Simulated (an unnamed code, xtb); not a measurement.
Breaking the Si1–H2 bond in BrHSi (SMILES [SiH]Br) (multiplicity 1 held, fragments rigid). Energies count from the point at 1.524 Å.
Geometry at that point (charge 0, multiplicity 1):
```tsv
atom	x (Å)	y (Å)	z (Å)
Si	-0.8967	-0.7610	1.0622
H	-1.8925	-1.2293	0.0078
Br	0.4128	0.3395	-0.4251
```

```tsv
level	energy at R = 4.877 Å (kcal/mol)	cost
GFN2-xTB	84.52	-
R-HF/def2-SVP	149.18	-
U-HF/def2-SVP	55.55	-
R-MP2/def2-SVP	99.76	-
U-MP2/def2-SVP	66.09	-
R-SCS-MP2/def2-SVP	91.63	-
U-SCS-MP2/def2-SVP	67.87	-
R-CCSD/def2-SVP	81.06	-
U-CCSD/def2-SVP	71.47	-
R-CCSD(T)/def2-SVP	57.73	-
U-CCSD(T)/def2-SVP	71.71	-
R-CCSDT/def2-SVP	72.24	-
R-CCSDT(Q)/def2-SVP	71.76	-
CASSCF(2,2)/def2-SVP	66.29	-
SC-NEVPT2 on CASSCF(2,2)/def2-SVP	67.81	×1
FIC-NEVPT4(SD) on CASSCF(2,2)/def2-SVP	70.21	×1
FIC-MRCISD on CASSCF(2,2)/def2-SVP	71.11	-
FIC-MRCISD+Q on CASSCF(2,2)/def2-SVP	71.58	×1
```

The rows run from 55.55 (U-HF/def2-SVP) to 149.18 kcal/mol (R-HF/def2-SVP). In def2-SVP the value moves R-HF 149.18, R-MP2 99.76, R-CCSD 81.06, R-CCSD(T) 57.73, a shift of -91.45 from R-HF to R-CCSD(T). At this stretched bond R-CCSD ends too high and R-CCSD(T) too low, against 71.76 kcal/mol from R-CCSDT(Q) and 71.58 from FIC-MRCISD+Q; this is a failure of the two methods on a closed-shell reference, and neither value is the bond's true energy.

R- and RO- levels are restricted; in cc, def2 and unpolarised 6-31G sets they are followed outwards from rest. Unrestricted levels (U-) break spin symmetry where that is lower. Active spaces are followed from a long bond inwards. Curves can end on different states.

Frozen-core correlation. Filled d and f shells under p-block atoms count as core.

Doubts at one or more of the structures used: a restricted determinant that unrestricted orbitals would lower (R-HF/def2-SVP, R-MP2/def2-SVP, R-SCS-MP2/def2-SVP, R-CCSD/def2-SVP, R-CCSD(T)/def2-SVP, R-CCSDT/def2-SVP, R-CCSDT(Q)/def2-SVP); a spin-contaminated determinant (U-HF/def2-SVP, U-MP2/def2-SVP, U-SCS-MP2/def2-SVP, U-CCSD/def2-SVP, U-CCSD(T)/def2-SVP); other coupled-cluster roots lie near (R-CCSD/def2-SVP, R-CCSD(T)/def2-SVP, R-CCSDT/def2-SVP, R-CCSDT(Q)/def2-SVP); T1 above 0.05 (R-CCSD/def2-SVP, U-CCSD/def2-SVP, R-CCSD(T)/def2-SVP, U-CCSD(T)/def2-SVP, R-CCSDT/def2-SVP, R-CCSDT(Q)/def2-SVP).

Programs: the unnamed code with Gaussian orbitals; xtb for the GFN methods. Values without a source in brackets are computed. The GFN methods have no spin term and hold the electronic entropy of 300 K.

Costs are rough ratios of core time to FIC-NEVPT4(SD) on CASSCF(2,2)/def2-SVP (about 1.5 s over the structures, on one shared machine); a dash marks a level with no comparable run of its own.
